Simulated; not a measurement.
Reactions of `[NH2][W](=[O])(=[O])[F]`.

Program: an electronic-structure code. Geometries: PBE0-D4/def2-TZVP. ΔE: electronic, gas phase. CCSD(T)/CBS is the MP2 limit (def2-TZVPP, def2-QZVPP) plus CCSD(T) − MP2 in def2-TZVPP, frozen cores. This one scheme is used for every species. DFT in def2-TZVPP. def2 core potentials past Kr. For Ga, Se, W outer-core shells are correlated without core-valence functions, which leaves a few kJ/mol of doubt a bond. Scalar relativity is left out up to krypton. One conformer a species, not always the lowest.

```
                                                                                         reaction  CCSD/CBS(def2) (kJ/mol)  ωB97X-V (kJ/mol)
                                 `[NH2][W](=[O])(=[O])[F]` + HCl → `[O]=[W](=[O])([F])[Cl]` + NH₃                      -36               -36
                                `[NH2][W](=[O])(=[O])[F]` + CH₄ → `[CH3][W](=[O])(=[O])[F]` + NH₃                       85                91
                    `[NH2][W](=[O])(=[O])[F]` + dimethylamine → `C[N](C)[W](=[O])(=[O])[F]` + NH₃                      -20               -15
                              `[NH2][W](=[O])(=[O])[F]` + CH₄ → `[CH3][W]([NH2])(=[O])=[O]` + H–F                      126               146
                               `[NH2][W](=[O])(=[O])[F]` + HCl → `[NH2][W](=[O])(=[O])[Cl]` + H–F                       -6                 8
              `[NH2][W](=[O])(=[O])[F]` + `NCO[SiH3]` → `[NH2][W]([NH2])(=[O])=[O]` + `FCO[SiH3]`                       61                67
                                  `[NH2][W](=[O])(=[O])[F]` + H–F → `[O]=[W](=[O])([F])[F]` + NH₃                      -30               -45
                                 `[NH2][W](=[O])(=[O])[F]` + H₂O → `[O]=[W](=[O])([OH])[F]` + NH₃                      -16               -24
`[NH2][W](=[O])(=[O])[F]` + `[F][Ga]([SH])[Cl]` → `[O]=[W](=[O])([F])[Cl]` + `[NH2][Ga]([F])[SH]`                       34                37
        `[NH2][W](=[O])(=[O])[F]` + `B[Se][SiH2]C` → `[CH3][W]([NH2])(=[O])=[O]` + `B[Se][SiH2]F`                       -8                10
```

Question: Give the CCSD(T)/CBS values in the same order. (Best estimate.)

Answer: Computed: -40, 85, -25, 126, -10, 62, -30, -16, 30, -5 kJ/mol.

Largest T1 diagnostic: 0.023, for `[CH3][W](=[O])(=[O])[F]`.

Wall times of runs on species here (2 to 13 atoms): PBE0-D4/def2-TZVPP single point (21 runs), 0.15 to 4.9 s each on 2 to 4 threads, plus one NVIDIA H100 GPU for one of the runs; CCSD(T)/def2-QZVPP single point (7 runs), 0.75 to 43 s each on 2 threads, plus one NVIDIA H100 GPU for 2 of the runs; PBE0-D4/def2-TZVP relaxation (21 runs), 0.65 to 63 s each on 2 to 4 threads, plus one NVIDIA H100 GPU for one of the runs; PBE0-D4/def2-TZVP vibrational analysis (18 runs), 0.8 s to 2.7 min each on 2 to 4 threads, plus one NVIDIA H100 GPU for one of the runs. They ran on various AMD EPYC, Arm Neoverse and Intel Xeon processors (where recorded). Some hosts and some GPUs were shared, so the times are rough. The program was a development build.
